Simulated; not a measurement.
Consider the formal exchange of groups at the Al–H bond: `[AlH2][SiH2][SiH2]Cl` + `NC1(F)C=C1` → `[NH2][AlH][SiH2][SiH2]Cl` + `FC1C=C1`.

Isolated molecules relaxed with PBE0-D4/def2-TZVP; ΔE leaves out vibrations. CCSD(T)/CBS adds triple-zeta CCSD(T) − MP2 to the extrapolated MP2 energy (def2 sets, frozen cores). Functionals use def2-TZVPP. One conformer a species, not always the lowest. Close contacts that the SMILES don't draw, and that count in the energies: Cl···Al 2.53 Å in `[AlH2][SiH2][SiH2]Cl`.

CCSD(T)/CBS gives -1.36 eV.

Problem. Another level gave -1.33 eV. Which?
A. CCSD(T)/def2-TZVPP
B. PBE-D4/def2-TZVPP
C. ωB97X-V/def2-TZVPP
D. B2PLYP/def2-TZVPP

Solution. A. CCSD(T)/def2-TZVPP -1.33, ωB97X-V -1.26, B2PLYP -1.40, PBE-D4 -1.21 eV.

Largest T1 diagnostic among the species: 0.013.

The D4 term adds +0.03 eV with B3LYP and +0.01 eV with PBE0; it sums over pairs of atoms, weighted by their polarisabilities, and B3LYP, whose exchange is more repulsive, gets the larger term. In def2-TZVPP, CCSD(T) changes the Hartree–Fock value by +0.14 eV (the triples alone add +0.03 eV) and MP2 changes it by +0.09 eV.

B3LYP here is the variant with VWN-RPA as its local correlation; programs differ in this.

CCSD(T)/CBS has its own doubt, a few kJ/mol and more with outer-core shells, so smaller differences from it don't rank the levels.

Wall times of runs on species here (7 to 12 atoms): PBE-D4/def2-TZVPP single point (4 runs), 1.8 to 4.1 s each; wB97X-V/def2-TZVPP single point (4 runs), 5.5 to 14 s each; PBE0-D4/def2-TZVP relaxation (4 runs), 14 to 49 s each; CCSD(T)/def2-TZVPP single point (4 runs), 31 s to 6.7 min each. They ran on 2 to 4 threads of Arm Neoverse V1 or Arm Neoverse V2. The hosts were shared, and the program was a development build.
